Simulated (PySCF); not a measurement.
C3H7Si, charge +1, singlet, at the geometry of the source list (a state made from the parent by changing its charge). Base run: HF/6-31G* (PySCF).

PySCF was given this input:
```python
from pyscf import gto, scf, solvent

mol = gto.M(
    atom='''
C    -0.937200   -0.047200    0.220700
C    -0.266600    1.191500    0.380400
Si    1.184500   -0.225500    0.228900
C    -0.425600   -0.921000   -0.778100
H    -1.520500   -0.450800    1.038700
H    -0.496800    1.780100    1.257000
H    -0.105900    1.811700   -0.495700
H     2.133600    0.260100   -0.746400
H     1.508200   -0.918300    1.458100
H    -0.295600   -0.537300   -1.784700
H    -0.778000   -1.943200   -0.779000
''',
    basis='6-31g*',
    charge=1,
    spin=0,
    verbose=3,
)

mf = scf.RHF(mol)
mf.kernel()
```

Variants of this job, named by their change:

```csv
change,ΔE vs base (kJ/mol),HOMO-LUMO gap (eV)
base,0.00,12.76
model = ddCOSMO; solvent = dichloromethane,-207.2,12.79
model = IEF-PCM; solvent = dichloromethane; r_probe = 0.5,-176.8,12.78
model = IEF-PCM; solvent = dichloromethane; lebedev_order = 41,-213.2,12.81
model = IEF-PCM; solvent = dichloromethane; vdw_scale = 1.1,-230.9,12.82
model = SS(V)PE; solvent = dichloromethane,-199.6,12.80
model = IEF-PCM; solvent = dichloromethane,-213.3,12.81
model = IEF-PCM; solvent = dichloromethane; lebedev_order = 11,-212.8,12.80
model = IEF-PCM; solvent = chloroform,-189.1,12.80
model = IEF-PCM; solvent = water,-237.2,12.81
model = COSMO; solvent = dichloromethane,-201.9,12.81
model = IEF-PCM; solvent = acetonitrile,-233.5,12.81
```

The base is the gas phase, so ΔE is the electrostatic part of solvation at a fixed geometry, without cavity and dispersion terms.
